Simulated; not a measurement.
All-electron atom: Lr+ in [Rn] 5f13 6d1 7s1 7p1 (not the ground configuration). All-electron calculation, Dirac Kohn-Sham, PBE, spin-unpolarised, spherical densities, point nucleus; open shells fill j = l - 1/2 first. Program: a radial shooting solver on a logarithmic mesh with Libxc functionals.

Normalised radial functions P(r) = r R(r) (large component), r in bohr:

```
   r/bohr * 6p3/2 (the largest magnitude, 0.943, reaches the edge; | marks zero)
 0.001105                             *
 0.001296                             *
 0.001533                             *
 0.001799                             *
 0.002129                             *
 0.002498                             *
 0.002931                             *
 0.003468                             *
 0.004069                             |*
 0.004814                             |*
 0.005649                             |*
 0.006629                             |*
 0.007842                             | *
 0.009203                             | *
  0.01089                             |  *
  0.01277                             |  *
  0.01499                             |   *
  0.01773                             |   *
  0.02081                             |    *
  0.02462                             |    *
  0.02889                             |    *
   0.0339                             |    *
   0.0401                             |   *
  0.04706                             | *
  0.05567                             *
  0.06533                          *  |
  0.07667                        *    |
  0.09069                      *      |
   0.1064                      *      |
   0.1249                        *    |
   0.1477                            *|
   0.1734                             |   *
   0.2051                             |       *
   0.2407                             |         *
   0.2824                             |      *
   0.3341                             |*
   0.3921                      *      |
   0.4638                *            |
   0.5443               *             |
   0.6387                    *        |
   0.7556                             |*
   0.8867                             |           *
    1.049                             |                    *
    1.231                             |                         *
    1.444                             |                          *
    1.709                             |                       *
    2.005                             |                 *
    2.372                             |           *
    2.784                             |      *
    3.267                             |   *
    3.864                             | *
    4.535                             |*
    5.364                             *
    6.295                             *
    7.387                             *
    8.738                             *
    10.25                             *
    12.13                             *
    14.24                             *
```

6p3/2: eigenvalue -37.682 eV, 4 radial nodes at r = 0.0541, 0.151, 0.339, 0.748 bohr, <r> = 1.55 bohr, 90 % of the charge inside 2.24 bohr.

Time and hardware: the calculation behind this took 0.34 s of wall time on one thread of Arm Neoverse N1. The host was shared with other jobs, which can slow a run.
